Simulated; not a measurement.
Reactions of AlClFHS, SMILES `[F][Al]([SH])[Cl]`.

Program: an electronic-structure code. Geometries: PBE0-D4/def2-TZVP. ΔE: electronic, gas phase. CCSD(T)/CBS adds triple-zeta CCSD(T) − MP2 to the extrapolated MP2 energy (def2 sets, frozen cores). This one scheme is used for every species, atoms too. Functionals use def2-TZVPP. Open shells (•) are unrestricted, without spin–orbit coupling. Spin–orbit coupling would lower the free atoms: a little for Al, Cl, F, S. Bonds to Br, Se are less sure, by a few kJ/mol each and by 10 to 20 or more in all where they break to atoms, as the def2 sets lack core-valence functions. Scalar relativity is left out up to krypton. One conformer a species, not always the lowest.

```json
{"reaction": "`[F][Al]([SH])[Cl]` + silanol → `[SiH3][O][Al]([SH])[Cl]` + H–F", "CCSD(T)/def2-SVP (kcal/mol)": "4.7", "LDA (SPW92) (kcal/mol)": "5.8", "CCSD(T)/CBS(def2) (kcal/mol)": "4.3"}
{"reaction": "`[F][Al]([SH])[Cl]` + H₂O → `[OH][Al]([SH])[Cl]` + H–F", "CCSD(T)/def2-SVP (kcal/mol)": "11.4", "LDA (SPW92) (kcal/mol)": "9.2", "CCSD(T)/CBS(def2) (kcal/mol)": "10.5"}
{"reaction": "`[F][Al]([SH])[Cl]` + silanol → `[F][Al]([SH])[O][SiH3]` + HCl", "CCSD(T)/def2-SVP (kcal/mol)": "-1.6", "LDA (SPW92) (kcal/mol)": "1.1", "CCSD(T)/CBS(def2) (kcal/mol)": "-0.1"}
{"reaction": "`[F][Al]([SH])[Cl]` → Al• + Cl• + F• + H• + S•", "CCSD(T)/def2-SVP (kcal/mol)": "381.7", "LDA (SPW92) (kcal/mol)": "467.7", "CCSD(T)/CBS(def2) (kcal/mol)": "417.0"}
{"reaction": "`[F][Al]([SH])[Cl]` + CH₃NH₂ → `C[NH][Al]([F])[Cl]` + H₂S", "CCSD(T)/def2-SVP (kcal/mol)": "2.7", "LDA (SPW92) (kcal/mol)": "4.1", "CCSD(T)/CBS(def2) (kcal/mol)": "4.3"}
{"reaction": "`[F][Al]([SH])[Cl]` + HCl → `[SH][Al]([Cl])[Cl]` + H–F", "CCSD(T)/def2-SVP (kcal/mol)": "6.2", "LDA (SPW92) (kcal/mol)": "4.7", "CCSD(T)/CBS(def2) (kcal/mol)": "4.4"}
{"reaction": "`[F][Al]([SH])[Cl]` + H₂Se → `[F][Al]([Cl])[SeH]` + H₂S", "CCSD(T)/def2-SVP (kcal/mol)": "-1.4", "LDA (SPW92) (kcal/mol)": "-1.2", "CCSD(T)/CBS(def2) (kcal/mol)": "-2.0"}
{"reaction": "`[F][Al]([SH])[Cl]` + CH₃OH → `C[O][Al]([F])[Cl]` + H₂S", "CCSD(T)/def2-SVP (kcal/mol)": "-6.6", "LDA (SPW92) (kcal/mol)": "-3.5", "CCSD(T)/CBS(def2) (kcal/mol)": "-4.6"}
{"reaction": "`[F][Al]([SH])[Cl]` + HBr → `[F][Al]([Cl])[Br]` + H₂S", "CCSD(T)/def2-SVP (kcal/mol)": "-10.4", "LDA (SPW92) (kcal/mol)": "-8.0", "CCSD(T)/CBS(def2) (kcal/mol)": "-10.4"}
{"reaction": "`[F][Al]([SH])[Cl]` + H₂O → `[OH][Al]([F])[Cl]` + H₂S", "CCSD(T)/def2-SVP (kcal/mol)": "-6.7", "LDA (SPW92) (kcal/mol)": "-4.3", "CCSD(T)/CBS(def2) (kcal/mol)": "-4.7"}
```

Largest T1 diagnostic: 0.018, for Al•.

Wall-clock times of runs on species here (2 to 9 atoms): CCSD(T)/def2-SVP single point (19 runs), 0.1 to 4.8 s each on 2 to 4 threads; PBE0-D4/def2-TZVPP single point (19 runs), 0.15 to 4.4 s each on 2 to 4 threads; CCSD(T)/def2-TZVPP single point (19 runs), 0.25 s to 2.6 min each on 2 to 4 threads, plus one NVIDIA H100 GPU for one of the runs; PBE0-D4/def2-TZVP relaxation (19 runs), 0.6 to 50 s each on 2 to 4 threads; PBE0-D4/def2-TZVP vibrational analysis (19 runs), 0.8 s to 2.8 min each on 2 to 4 threads. They ran on various AMD EPYC and Arm Neoverse processors (where recorded). Some hosts and some GPUs were shared, and the program was a development build.
